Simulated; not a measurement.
Problem. Cf XI, 88 electrons, occupied as [Hg] 5f6 6p2. Method: Dirac Kohn-Sham, BLYP, spin-unpolarised, spherical densities, finite nucleus; open shells are shared between the two j in proportion to 2j + 1; Fermi nuclear charge, rms radius 5.84 fm (estimated from 0.836 A^(1/3) + 0.57 fm); computed with a radial shooting solver on a logarithmic mesh with Libxc functionals. Some entries of the table are withheld. Estimate them.

orbital,occ.,eigenvalue (hartree),r(max) (bohr),<r^2> (bohr^2)
1s1/2,2,-4971.440,0.007213,0.0002181
2s1/2,2,-956.3296,0.04398,0.003177
2p1/2,2,-925.7511,0.03075,0.002152
2p3/2,4,-732.1907,0.04049,0.003309
3s1/2,2,-250.6042,0.1246,0.02061
3p1/2,2,(1),0.1148,0.01835
3p3/2,4,(2),0.1340,0.02440
3d3/2,4,-168.3941,0.1025,(3)
3d5/2,6,-159.5488,0.1075,(4)
4s1/2,2,-70.45018,0.2764,0.09425
4p1/2,2,-63.83208,0.2715,0.09312
4p3/2,4,-51.63085,0.3080,0.1192
4d3/2,4,-41.12299,0.2948,0.1165
4d5/2,6,-38.93211,0.3049,0.1245
4f5/2,6,-25.09141,0.2554,0.1139
4f7/2,8,-24.49034,0.2598,0.1176
5s1/2,2,-20.51474,0.5640,0.3868
5p1/2,2,-17.80176,0.5761,(5)
5p3/2,4,-14.65937,0.6485,(6)
5d3/2,4,(7),0.6873,0.6266
5d5/2,6,(8),0.7096,0.6689
6s1/2,2,-7.28001,1.140,(9)
6p1/2,0.666667,-6.34120,1.208,(10)
5f5/2,2.57143,-5.64685,0.8223,1.055
6p3/2,1.33333,-5.60508,1.355,(11)
5f7/2,3.42857,-5.56275,0.8355,1.087
6d3/2,0,-4.31286,1.559,3.028
6d5/2,0,-4.20904,1.604,3.185
7s1/2,0,-3.71581,2.170,5.206

Solution. 
(1) 3p1/2 eigenvalue (hartree): -236.3353
(2) 3p3/2 eigenvalue (hartree): -191.0003
(3) 3d3/2 <r^2> (bohr^2): 0.01815
(4) 3d5/2 <r^2> (bohr^2): 0.01974
(5) 5p1/2 <r^2> (bohr^2): 0.4125
(6) 5p3/2 <r^2> (bohr^2): 0.5245
(7) 5d3/2 eigenvalue (hartree): -10.64346
(8) 5d5/2 eigenvalue (hartree): -10.16339
(9) 6s1/2 <r^2> (bohr^2): 1.580
(10) 6p1/2 <r^2> (bohr^2): 1.804
(11) 6p3/2 <r^2> (bohr^2): 2.242

Run time: the calculation behind this needed 0.21 s of wall time on one thread (processor not recorded).
